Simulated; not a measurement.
Strength of the N–In bond: C3H10InN → C3H8N + InH2

Species: C3H10InN `CC[N](C)[InH2]`, singlet; C3H8N `CC[N]C`, doublet; InH2 `[InH2]`, doublet. 

Shapes, held fixed at every level: PBE0-D4/def2-TZVP. Flexible molecules stand in one conformer, not always the lowest. Programs: an electronic-structure code. The zero-point and thermal change to 298 K, harmonic and unscaled (PBE0-D4/def2-TZVP), is -14.6 kJ/mol.

| level | kind | ΔH(298 K) (kJ/mol) | core time (sum over the molecules) |
| --- | --- | --- | --- |
| MP2/def2-TZVPP | perturbation theory | +307.7 | – |
| PBE-D4/def2-TZVPP | GGA | +255.9 | 34 s |
| r2SCAN-D4/def2-TZVPP | meta-GGA | +240.4 | 69 s |
| r2SCAN0-D4/def2-TZVPP | global hybrid | +234.1 | 73 s |
| wB97M-V/def2-TZVPP | range-separated hybrid | +264.3 | 2.5 min |
| wB97X-V/def2-TZVPP | range-separated hybrid | +265.9 | 1.8 min |
| B2PLYP/def2-TZVPP | double hybrid | +252.7 | 79 s |

B2PLYP/def2-TZVPP gives ΔH(298 K) = +252.7 kJ/mol; the levels span +234.1 to +307.7. The median of the levels is +255.9. No measured value is set beside it here. Open shells run unrestricted. For atoms past krypton def2 sets carry core potentials with scalar relativity. Outer-core shells of In are correlated, in sets that cover them unevenly. Core time is wall time times threads, on shared x86 and Arm servers, and rough.

Run times: 24 timed runs behind this (inputs of 3 to 15 atoms) took 0.9 s to 6.5 min of wall time each (median 3.8 s), on 2 to 8 threads of Arm Neoverse V2 or Intel Xeon Platinum 8559C (where recorded). Some hosts were shared with other jobs. The program was a development build.
